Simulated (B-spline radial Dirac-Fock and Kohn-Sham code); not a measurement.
# Elastic scattering of 136 keV positrons by the free radon atom

The computed values come from a radial atomic solver: relativistic (Dirac) partial waves in the static field of the Dirac-Fock atom, without polarisation or absorption potentials.

Input file task.json (cfg lists n, l and occupation; rrms is the nuclear radius in fm):

```json
{"items": [{
  "Z": 86,
  "q": 0,
  "cfg": [[1, 0, 2], [2, 0, 2], [2, 1, 6], [3, 0, 2], [3, 1, 6], [3, 2, 10], [4, 0, 2], [4, 1, 6], [4, 2, 10], [4, 3, 14], [5, 0, 2], [5, 1, 6], [5, 2, 10], [6, 0, 2], [6, 1, 6]],
  "A": 222,
  "rrms": 5.6915,
  "do": "elastic",
  "energies": [[136000.0, 1]],
  "theta": [0, 0.5, 1, 2, 4, 8, 12, 16, 24, 32, 45, 60, 75, 90, 105, 120, 135, 150, 165, 180]
}]}
```

Run with: `python xray2_run.py task.json out`

```
θ (°)  dσ/dΩ (a₀²/sr)  Sherman function
    0             876             0.000
  0.5             482             0.000
    1             163             0.000
    2            31.0             0.000
    4            4.08             0.000
    8           0.419             0.001
   12           0.102             0.001
   16          0.0360             0.002
   24         0.00815             0.004
   32         0.00277             0.007
   45        0.000762             0.012
   60        0.000261             0.017
   75        0.000117             0.022
   90        6.27e-05             0.026
  105        3.86e-05             0.027
  120        2.66e-05             0.026
  135        2.02e-05             0.022
  150        1.67e-05             0.016
  165        1.49e-05             0.008
  180        1.44e-05             0.000
```

The total elastic cross section is 0.764 a₀², the first transport cross section 0.00246 a₀² and the second, weighted with (3/2) sin²θ, 0.00623 a₀². The mean deflection is ⟨1 − cos θ⟩ = 0.00323, and 0.025 % of the collisions scatter beyond 90°.
